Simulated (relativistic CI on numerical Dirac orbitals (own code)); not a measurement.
# Bk XLVI: sensitivity of the levels to the model

Base calculation: Dirac-Coulomb-Breit CI, orbitals from a KLI potential per configuration, model QED (radiative potential, 1s self-energy scaled to tabulated hydrogen-like ionisation energies), unscaled Slater integrals.

Configurations in the expansion (outside the closed core [Ar] 3d10): 4s2 4p6 4d10 4f6, 4s2 4p6 4d9 4f7, 4s2 4p6 4d10 4f5 5s, 4s2 4p5 4d10 4f7, 4s2 4p6 4d10 4f5 5p, 4s2 4p6 4d10 4f4 5s2, 4s2 4p6 4d10 4f4 5s 5p, 4p6 4d10 4f8, 4s2 4p6 4d10 4f5 6p. Levels of other configurations are missing.

Variants: (1) valence Slater integrals scaled by 0.9; (2) Breit term removed. Shifts of the energy above 4s2 4p6 4d10 4f6 3P_0, in cm⁻¹, for the lowest level and the first level of each name with at least 55 % of one term (blank where a level changes its place among those of its configuration and J or its character, or is not in the variant):

```
                 Level    Base   Δ(1)    Δ(2)
 4s2 4p6 4d10 4f6 3P_0       0      0       0
 4s2 4p6 4d10 4f6 7F_0  249819  +4780   +9708
 4s2 4p6 4d10 4f6 5D_0  398160  -4649  +13625
4s2 4p6 4d10 4f6 3O_11  476131  -5167  +31160
```

At this charge energies of transitions that change n are usually good to better than 1 %, and those within a shell (Δn = 0) to a few per cent.

Ionisation energy from the two ground configurations alone: base 2280.66 eV; Breit term removed 2281.78 eV. The NIST ASD value (theoretical) is 2240 eV.

LS names give the leading component of a level, which can be under half, so a name can repeat, a term be missing and a line seem to break the LS rules.

Cost: 3 timed runs behind this took 21 to 25 s of wall time each, on one thread (processor not recorded).
